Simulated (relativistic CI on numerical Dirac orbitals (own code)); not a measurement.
## What each ingredient does to the levels of Md74+

Base calculation: Dirac-Coulomb-Breit CI, orbitals from a KLI potential per configuration, QED by a radiative potential, unscaled Slater integrals.

Configuration list (outside the closed core [Ne]): 3s2 3p6 3d9, 3s2 3p5 3d10, 3s 3p6 3d10, 3s2 3p6 3d8 4s, 3s2 3p6 3d8 4p, 3s2 3p4 3d10 4s, 3s2 3p6 3d8 4d, 3s2 3p5 3d9 4s, 3s2 3p6 3d8 4f, 3s2 3p4 3d10 4p, 3s2 3p6 3d7 4s2, 3s2 3p4 3d10 4d, 3s2 3p5 3d9 4p, 3s 3p5 3d10 4s, 3s2 3p6 3d7 4s 4p, 3s2 3p5 3d9 4d, 3s 3p5 3d10 4p, 3s2 3p6 3d8 5s, 3s2 3p6 3d7 4s 4d, 3s2 3p6 3d7 4p2, 3s2 3p5 3d9 4f, 3s 3p6 3d9 4s, 3s2 3p5 3d8 4s2, 3s2 3p6 3d8 5p, 3s 3p5 3d10 4d, 3s2 3p6 3d7 4p 4d, 3s2 3p6 3d8 5d, 3s2 3p5 3d8 4s 4p, 3p6 3d10 4s, 3s2 3p6 3d8 5f, 3s 3p6 3d9 4p, 3s2 3p6 3d8 5g, 3s2 3p6 3d7 4d2, 3s2 3p5 3d8 4s 4d, 3s2 3p5 3d8 4p2, 3p6 3d10 4p. Levels of other configurations are missing.

The lowest level and the first level of each name with at least 55 % of one term (blank where a level has no safe partner in the second run):

| Level | Base (eV) | Shift (eV) |
| --- | --- | --- |
| 3s2 3p6 3d9 2D_5/2 | 0.00 | 0.00 |
| 3s2 3p6 3d9 2D_3/2 | 294.34 | +4.67 |
| 3s2 3p5 3d10 2P°_3/2 | 882.55 | +7.20 |
| 3s2 3p5 3d10 2P°_1/2 | 2413.18 | +22.29 |
| 3s 3p6 3d10 2S_1/2 | 2817.88 | +9.58 |
| 3s2 3p6 3d8 4s 4F_9/2 | 3343.94 | +3.47 |
| 3s2 3p6 3d8 4s 2F_7/2 | 3348.88 | +3.11 |
| 3s2 3p6 3d8 4s 2S_1/2 | 3392.37 | -1.33 |
| 3s2 3p6 3d8 4p 2P°_1/2 | 3560.56 | -5.68 |
| 3s2 3p6 3d8 4s 4F_7/2 | 3638.06 | +7.52 |
| 3s2 3p6 3d8 4s 4F_5/2 | 3639.59 | +7.12 |
| 3s2 3p6 3d8 4s 2G_9/2 | 3658.70 | +9.67 |
| 3s2 3p6 3d8 4s 2G_7/2 | 3660.18 | +9.18 |
| 3s2 3p6 3d8 4s 2P_1/2 | 3665.05 | +4.65 |
| 3s2 3p6 3d8 4p 2H°_9/2 | 3826.85 | +5.66 |
| 3s2 3p6 3d8 4s 4F_3/2 | 3941.09 | +11.67 |
| 3s2 3p6 3d8 4p 4G°_11/2 | 4069.45 | +4.87 |
| 3s2 3p6 3d8 4p 4F°_9/2 | 4073.90 | +4.39 |
| 3s2 3p5 3d9 4s 4F°_9/2 | 4196.52 | +10.54 |
| 3s2 3p5 3d9 4s 2F°_7/2 | 4203.85 | +10.40 |
| 3s2 3p5 3d9 4s 4D°_7/2 | 4238.59 | +10.04 |
| 3s2 3p5 3d9 4s 2P°_1/2 | 4257.45 | +7.83 |

At this charge energies of transitions that change n are usually good to better than 1 %, and those within a shell (Δn = 0) to a few per cent.

One thing was changed in a second run, which moved the levels as shown. Which?
A. QED terms removed
B. configuration mixing switched off
C. P86 correlation estimate
D. Breit term removed

D. Breit term removed. The Breit term mainly narrows fine-structure intervals, so removing it widens them.

LS names give the leading component of a level, which can be under half, so a name can repeat, a term be missing and a line seem to break the LS rules.

Timing: of two timed runs behind this, the shorter needed 4.3 s of wall time and the longer 6.1 s, on one thread (processor not recorded).
